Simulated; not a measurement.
[Ag(CN)4]3- (AgC4N4³⁻). Total charge -3; singlet. Geometry r2SCAN-D4/def2-SVPD.

```xyz
9

Ag   -0.0013    0.0005   -0.0007
C    -2.0433   -0.5091    0.9873
N    -3.0891   -0.7549    1.4774
C     1.5296    0.6132    1.6534
N     2.2971    0.9310    2.4926
C    -0.2739    1.7578   -1.4964
N    -0.4302    2.6471   -2.2574
C     0.8065   -1.8704   -1.1353
N     1.2047   -2.8152   -1.7210
```

In the def2 sets Ag takes a core potential; there is no spin–orbit coupling. A multiply charged anion in the gas phase is held together partly by the finite basis. At HF/def2-TZVPD, PBE-D4/def2-SVPD, PBE-D4/def2-TZVPD, PBE0-D4/def2-SVPD and others the highest occupied level of the charge -3 singlet lies above zero (up to 5.98 eV). The electron is either unbound and held by the finite basis, or the level is raised by self-interaction error.

(1) Estimate the orbital energies around the gap (eV) with HF/def2-TZVPD, PBE-D4/def2-SVPD, PBE-D4/def2-TZVPD, PBE0-D4/def2-SVPD, ωB97M-V/def2-TZVPD.

Answers

(1) 
| orbital | HF/def2-TZVPD | PBE-D4/def2-SVPD | PBE-D4/def2-TZVPD | PBE0-D4/def2-SVPD | ωB97M-V/def2-TZVPD |
| --- | --- | --- | --- | --- | --- |
| HOMO−9 | -1.01 | 3.56 | 3.39 | 2.18 | -0.40 |
| HOMO−8 | -1.01 | 3.57 | 3.39 | 2.18 | -0.40 |
| HOMO−7 | -0.80 | 3.66 | 3.48 | 2.31 | -0.24 |
| HOMO−6 | -0.80 | 3.66 | 3.48 | 2.31 | -0.24 |
| HOMO−5 | -0.80 | 3.66 | 3.48 | 2.32 | -0.23 |
| HOMO−4 | -0.51 | 4.70 | 4.52 | 3.18 | 0.57 |
| HOMO−3 | -0.51 | 4.70 | 4.52 | 3.18 | 0.57 |
| HOMO−2 | 0.74 | 5.97 | 5.77 | 4.59 | 1.97 |
| HOMO−1 | 0.74 | 5.98 | 5.77 | 4.59 | 1.97 |
| HOMO | 0.75 | 5.98 | 5.77 | 4.59 | 1.97 |
| LUMO | 11.18 | 10.75 | 9.41 | 11.39 | 10.43 |
| LUMO+1 | 11.90 | 10.75 | 10.00 | 11.40 | 11.15 |
| LUMO+2 | 11.90 | 10.76 | 10.00 | 11.40 | 11.15 |
| LUMO+3 | 11.90 | 11.18 | 10.00 | 11.77 | 11.16 |
| LUMO+4 | 12.88 | 11.69 | 10.60 | 12.61 | 12.03 |
| LUMO+5 | 12.89 | 11.69 | 10.61 | 12.61 | 12.03 |

Cost: 5 timed runs behind this (inputs of 9 atoms) took 3.6 to 37 s of wall time each (median 6 s), on 4 threads of Intel Xeon at 2.5 GHz. Among them: PBE-D4/def2-SVPD single point, 3.6 s; PBE-D4/def2-TZVPD single point, 6 s; PBE0-D4/def2-SVPD single point, 6 s; wB97M-V/def2-TZVPD single point, 37 s. Launch command: `dft run in.yaml --threads 4 --pin off --events-out ev --progress --plain --max-ram 4787MiB`. This isn't a like-for-like benchmark. The hosts were shared, so the times are rough. The program was a development build.
